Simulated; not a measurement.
Reactions of CH₆BNS (`BNCS`).

Computed with an electronic-structure code on PBE0-D4/def2-TZVP structures; ΔE is electronic, products minus reactants. CCSD(T)/CBS is the MP2 limit (def2-TZVPP, def2-QZVPP) plus CCSD(T) − MP2 in def2-TZVPP, frozen cores. This one scheme is used for every species, atoms too. Functionals use def2-TZVPP. B3LYP here is the variant with VWN-RPA as its local correlation; programs differ in this. Open shells (•) are unrestricted, without spin–orbit coupling. Spin–orbit coupling would lower the free atoms: a little for B, C, S. Each species was taken in one conformer, which may not be the lowest.

| reaction | PBE-D4 (kJ/mol) | MP2/CBS(def2) (kJ/mol) | B3LYP-D4 (kJ/mol) | r2SCAN-D4 (kJ/mol) |
| --- | --- | --- | --- | --- |
| `BNCS` + `N[SiH3]` → `BN[SiH3]` + `NCS` | 21 | 18 | 20 | 20 |
| `BNCS` → B• + C• + 6 H• + N• + S• | 3626 | 3577 | 3567 | 3555 |
| `BNCS` + `C=C(C)NC=N` → `BNC(=C)C` + `N=CNCS` | -21 | -26 | -22 | -23 |
| `BNCS` + `F[SiH2]C[SiH3]` → `BC[SiH2]F` + `[SiH3]NCS` | 102 | 94 | 96 | 96 |
| `BNCS` → `BSCN` | 48 | 49 | 55 | 48 |
| `BNCS` + `C=N` → `C=NCS` + `BN` | -16 | -18 | -15 | -17 |
| `BNCS` + `N=CF` → `BN=CF` + `NCS` | 37 | 47 | 40 | 39 |
| `BNCS` + `CNBN` → `BNBNC` + `NCS` | 42 | 38 | 41 | 42 |
| `BNCS` → `CNBS` | -112 | -113 | -110 | -116 |
| `BNCS` → `CB(N)S` | -183 | -191 | -181 | -192 |

Question: Give the CCSD(T)/CBS values in the same order. (An estimate is asked.)

Answer: the program gave: 17, 3538, -25, 95, 51, -14, 49, 36, -111, -185 kJ/mol.

Largest T1 diagnostic: 0.015, for `BN=CF`.

Wall-clock times of runs on species here (5 to 14 atoms): PBE-D4/def2-TZVPP single point (20 runs), 0.65 to 4 s each; r2SCAN-D4/def2-TZVPP single point (20 runs), 1.1 to 6.5 s each; PBE0-D4/def2-TZVP relaxation (20 runs), 3.3 to 71 s each; PBE0-D4/def2-TZVP vibrational analysis (15 runs), 9 s to 2.9 min each. They ran on 2 to 4 threads of various Arm Neoverse and Intel Xeon processors (where recorded). Some hosts were shared with other jobs. The program was a development build.
